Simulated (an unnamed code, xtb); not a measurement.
PBE against PBE0 for SiBr4, multiplicity 1. Each level is taken at its own relaxed geometries (xtb for GFN2-xTB; the unnamed code for the rest; where no basis is named, def2-TZVP; DFT functionals carry a dispersion term only where D3 is named).

The structure compared is the lowest at PBE0 among those that both levels reach and that pass the checks made (modes over 15 cm⁻¹, clear bonding, no singlet with degenerate open orbitals and, where defined, T1 under 0.022 for singlets or 0.03 for open shells and <S²> within 0.1 of the pure value). Its geometry at PBE0:

```xyz
5

Br    -1.1355    -1.4906    -1.1439
Si     0.0000     0.0000     0.0000
Br    -1.1294     1.8811     0.0743
Br     1.9376     0.3477    -0.9719
Br     0.3273    -0.7382     2.0415
```
Charge 0, spin multiplicity 1.

```json
[
 {"quantity": "mean Br–Si bond (Å)", "GFN2-xTB": "2.209", "PBE": "2.216", "PBE0": "2.195", "PBE − PBE0": "+0.020"},
 {"quantity": "highest mode (cm⁻¹)", "GFN2-xTB": "468", "PBE": "473", "PBE0": "496", "PBE − PBE0": "-23"},
 {"quantity": "harmonic zero-point energy (kcal/mol)", "GFN2-xTB": "2.99", "PBE": "3.15", "PBE0": "3.30", "PBE − PBE0": "-0.15"}
]
```

The ab initio and DFT runs are restricted. Only some starts were tried; other isomers or loose complexes may lie lower. Modes are matched by rank, not by symmetry. 

PBE0 is itself an approximate functional, so these are differences between two approximations. Differences are taken before rounding.
Bonds are judged by distance (1.2 times the sum of covalent radii, 1.32 for bridging hydrogen, 1.5 where pieces are held stiffly; atoms across a flat four-ring of two O, N, S or halogen bridges, and doubly bridged s-block atoms, are not joined).
